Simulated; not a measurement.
Reactions of C3H10SeSi (`CC[Se][SiH2]C`).

Computed with an electronic-structure code on PBE0-D4/def2-TZVP structures; ΔE is electronic, products minus reactants. CCSD(T)/CBS is the MP2 limit (def2-TZVPP, def2-QZVPP) plus CCSD(T) − MP2 in def2-TZVPP, frozen cores. This one scheme is used for every species. For Ga, Se outer-core shells are correlated without core-valence functions, which leaves a few kJ/mol of doubt a bond. Scalar relativity is left out up to krypton. Each species was taken in one conformer, which may not be the lowest.

```tsv
reaction	CCSD/CBS(def2) (eV)
`CC[Se][SiH2]C` + `CC(=O)O[SiH3]` → `CC[Se][SiH3]` + `C[SiH2]OC(C)=O`	-0.04
`CC[Se][SiH2]C` + `[NH2][GaH2]` → `C[NH][GaH2]` + `C[SiH2][Se]C`	0.45
`CC[Se][SiH2]C` + `C=C[SiH](Cl)Cl` → `C=C[Se]CC` + `C[SiH2][SiH](Cl)Cl`	1.10
`CC[Se][SiH2]C` + `CO[SiH2]Cl` → `C[SiH2]O[SiH2]Cl` + `CC[Se]C`	-1.08
`CC[Se][SiH2]C` + `BCOC` → `B[Se][SiH2]C` + `CCCOC`	-1.09
`CC[Se][SiH2]C` + `BN` → `BN[SiH2]C` + `CC[SeH]`	0.20
`CC[Se][SiH2]C` + `S[SiH](Cl)Cl` → `C[SiH2]S[SiH](Cl)Cl` + `CC[SeH]`	-0.07
`CC[Se][SiH2]C` + `NB(O)O` → `CC[Se]B(O)O` + `C[SiH2]N`	0.53
```

(1) Give the CCSD(T)/CBS values in the same order. (Estimate.)

Largest T1 diagnostic: 0.015, for `C[NH][GaH2]`.

## Answers

(1) The program gave: -0.03, 0.46, 1.07, -1.05, -1.10, 0.22, -0.08, 0.51 eV.

Wall-clock times of runs on species here (6 to 15 atoms): PBE0-D4/def2-TZVPP single point (24 runs), 0.45 to 8.5 s each on 2 to 4 threads, plus one NVIDIA H100 GPU for 5 of the runs; PBE0-D4/def2-TZVP vibrational analysis (18 runs), 9 s to 5.6 min each on 2 to 4 threads. They ran on various AMD EPYC and Arm Neoverse processors (where recorded). Some hosts and some GPUs were shared with other jobs. The program was a development build.
